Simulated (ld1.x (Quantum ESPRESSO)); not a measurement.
## Building the TM potential for manganese (LDA (PZ), scalar-relativistic).

The input file (ld1.x (Quantum ESPRESSO) 7.5):

```
&input
   title='Mn', zed=25., rel=1, dft='PZ', iswitch=3,
   config='[Ar] 3d4 4s0 4p0',
   nld=3, rlderiv=2.15, eminld=-5.0, emaxld=5.0, deld=0.02
 /
 &inputp
   pseudotype=2, tm=.true., lloc=0,
   nlcc=.true., new_core_ps=.true., rcore=0.55,
   file_pseudopw='Mn.UPF', file_wfcaegen='ae.wfc', file_wfcncgen='nc.wfc', file_beta='beta', file_chi='chi'
 /
3
4P  2  1   0.00   0.00  1.95  1.95  0.0
3D  3  2   4.00   0.00  1.10  1.10  0.0
4S  1  0   0.00   0.00  1.65  1.65  0.0
 &test
   configts(1)='3d4 4s0 4p0'
 /
```

Command:

```bash
ld1.x < Mn.in > Mn.out
```

Resulting log (shortened: banner, matrices, multipoles, cross overlaps and the repeated all-electron block are left out):

```
Program LD1 v.7.5
     --------------------------- All-electron run ----------------------------

     Mn
     scalar relativistic calculation

     atomic number is 25.00
     dft =PZ   lsd =0 sic =0 latt =0  beta=0.20 tr2=1.0E-14
     Exchange-correlation= PZ
                           (   1   1   0   0   0   0   0)
     mesh =1187 r(mesh) = 100.09544 a.u. xmin = -7.00 dx = 0.01250
     1 Ry =  13.60569312 eV, c = 137.03599908

     n l     nl                  e(Ry)          e(Ha)          e(eV)
     1 0     1S 1( 2.00)      -474.1834      -237.0917     -6451.5943
     2 0     2S 1( 2.00)       -57.2834       -28.6417      -779.3799
     2 1     2P 1( 6.00)       -49.0179       -24.5089      -666.9220
     3 0     3S 1( 2.00)        -8.9229        -4.4614      -121.4018
     3 1     3P 1( 6.00)        -6.6324        -3.3162       -90.2379
     3 2     3D 1( 4.00)        -3.0493        -1.5246       -41.4872
     4 0     4S 1( 0.00)        -2.2175        -1.1088       -30.1709
     4 1     4P 1( 0.00)        -1.7137        -0.8568       -23.3159

     final scf error:  7.3E-15 reached in  31 iterations

     Etot =   -2308.061385 Ry,   -1154.030693 Ha,  -31402.774920 eV

     Ekin =    2332.590907 Ry,    1166.295454 Ha,   31736.516069 eV
     Encl =   -5455.926829 Ry,   -2727.963415 Ha,  -74231.666139 eV
     Eh   =     912.767077 Ry,     456.383539 Ha,   12418.828745 eV
     Exc  =     -97.492541 Ry,     -48.746270 Ha,   -1326.453594 eV

     normalization and overlap integrals

     s(1S/1S) =  1.000000  <r> =   0.0610  <r2> =    0.0050  r(max) =   0.0400
     s(2S/2S) =  1.000000  <r> =   0.2801  <r2> =    0.0927  r(max) =   0.2331
     s(2P/2P) =  1.000000  <r> =   0.2474  <r2> =    0.0753  r(max) =   0.1885
     s(3S/3S) =  1.000000  <r> =   0.8456  <r2> =    0.8241  r(max) =   0.7361
     s(3P/3P) =  1.000000  <r> =   0.8899  <r2> =    0.9303  r(max) =   0.7454
     s(3D/3D) =  1.000000  <r> =   1.0429  <r2> =    1.3634  r(max) =   0.7361
     s(4S/4S) =  1.000000  <r> =   2.3145  <r2> =    6.0388  r(max) =   2.0774
     s(4P/4P) =  1.000000  <r> =   2.6383  <r2> =    7.8842  r(max) =   2.3540

     ------------------------ End of All-electron run ------------------------

     --------------------- Generating NC pseudopotential ---------------------

      Generating local pot.: lloc=0, matching radius rcloc =   1.6500

      Computing core charge for nlcc:

       r > 0.55 : true rho core
      Core charge pseudized with two Bessel functions
      Integrated core pseudo-charge :   9.89

      Wfc   4P  rcut= 1.927  Using Troullier-Martins method

      Wfc   3D  rcut= 1.112  Using Troullier-Martins method

     ------------------- End of pseudopotential generation -------------------

     Computing logarithmic derivative in   2.14340
     Computing logarithmic derivative in   2.14340
     Computing the partial wave expansion
       no projector for channel:   0
     R is outside the sphere for l=    1 j= 0.00
     R is outside the sphere for l=    2 j= 0.00

     ---------------------- Testing the pseudopotential ----------------------

     Mn
     scalar relativistic calculation

     atomic number is 25.00   valence charge is  7.00
     dft =PZ   lsd =0 sic =0 latt =0  beta=0.20 tr2=1.0E-14
     mesh =1187 r(mesh) = 100.09544 xmin = -7.00 dx = 0.01250

     n l     nl             e AE (Ry)        e PS (Ry)    De AE-PS (Ry)
     3 2     3D   1( 4.00)       -3.04926       -3.04926        0.00000
     1 0     4S   1( 0.00)       -2.21752       -2.21752       -0.00000
     2 1     4P   1( 0.00)       -1.71369       -1.71368       -0.00000

     eps = 4.3E-16  iter =  4

     Etot =   -2308.061385 Ry,   -1154.030693 Ha,  -31402.774920 eV
     Etotps =   -43.855723 Ry,     -21.927861 Ha,    -596.687509 eV

     Ekin =      52.351161 Ry,      26.175581 Ha,     712.273832 eV
     Encl =     -27.359275 Ry,     -13.679638 Ha,    -372.241900 eV
     Ehrt =      14.005017 Ry,       7.002509 Ha,     190.547964 eV
     Ecxc =     -26.048344 Ry,     -13.024172 Ha,    -354.405779 eV
     (Ecc =     -18.071992 Ry,      -9.035996 Ha,    -245.881983 eV)
     Epseu=     -56.804282 Ry,     -28.402141 Ha,    -772.861625 eV

     ---------------------- End of pseudopotential test ----------------------
```

Note: ghost state, extra bound levels that the all-electron valence spectrum of the same l lacks: p at -106.3 eV. A true bound ghost makes a file unfit for plane-wave use.

Generation and configuration tests took about 2.1 s on one core of a shared server CPU.
